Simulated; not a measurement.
Gas-phase electronic energies from the program, PBE0-D4/def2-TZVP geometries. CCSD(T)/CBS is the MP2 limit (def2-TZVPP, def2-QZVPP) plus CCSD(T) − MP2 in def2-TZVPP, frozen cores. This one scheme is used for every species. DFT in def2-TZVPP. B3LYP here is the variant with VWN-RPA as its local correlation; programs differ in this. For Ge outer-core shells are correlated without core-valence functions, which leaves a few kJ/mol of doubt a bond. Scalar relativity is left out up to krypton. Each species was taken in one conformer, which may not be the lowest.

Consider the ligand exchange at a Ge–C bond: `[CH3][GeH2][C]#N` + `N=CO` → `[CH3][GeH2]/[N]=C\O` + `C#N`.

| level | ΔE (kcal/mol) | difference from CCSD(T)/CBS |
| --- | --- | --- |
| PBE-D4 | 7.7 | 0.1 |
| r2SCAN-D4 | 7.9 | 0.3 |
| PBE0-D4 | 8.4 | 0.8 |
| ωB97M-V | 8.7 | 1.1 |
| B2PLYP | 8.3 | 0.7 |
| PBE | 8.5 | 0.9 |
| r2SCAN | 8.1 | 0.5 |
| B3LYP | 9.1 | 1.5 |
| HF/def2-TZVPP | 10.6 | 3.0 |
| MP2/def2-TZVPP | 7.6 | 0.0 |
| SCS-MP2/def2-TZVPP | 8.1 | 0.5 |
| CCSD/def2-TZVPP | 8.7 | 1.1 |
| HF/def2-QZVPP | 10.5 | 2.9 |
| SCS-MP2/def2-QZVPP | 7.9 | 0.3 |
| HF/CBS(def2) | 10.5 | 2.9 |
| CCSD/CBS(def2) | 8.3 | 0.7 |
| CCSD(T)/CBS | 7.6 | 0 |

Largest T1 diagnostic among the species: 0.014.

In def2-TZVPP, CCSD(T) changes the Hartree–Fock value by −2.5 kcal/mol (the triples alone add −0.6 kcal/mol) and MP2 changes it by −2.9 kcal/mol. The D4 term adds −1.3 kcal/mol with B3LYP and −0.7 kcal/mol with PBE0; it sums over pairs of atoms, weighted by their polarisabilities, and B3LYP, whose exchange is more repulsive, gets the larger term.

CCSD(T)/CBS has its own doubt, a few kJ/mol and more with outer-core shells, so smaller differences from it don't rank the levels.

Wall times of runs on species here (3 to 12 atoms): PBE-D4/def2-TZVPP single point (4 runs), 0.35 to 3.8 s each on 2 to 4 threads; r2SCAN-D4/def2-TZVPP single point (4 runs), 0.6 to 6 s each on 2 to 4 threads; PBE0-D4/def2-TZVP vibrational analysis (3 runs), 3.6 s to 4.5 min each on 2 threads; CCSD(T)/def2-QZVPP single point (2 runs), 3.6 s to 9.2 min each on 2 threads. They ran on Arm Neoverse V1 or Arm Neoverse V2 (where recorded). Some hosts were shared, and the program was a development build.
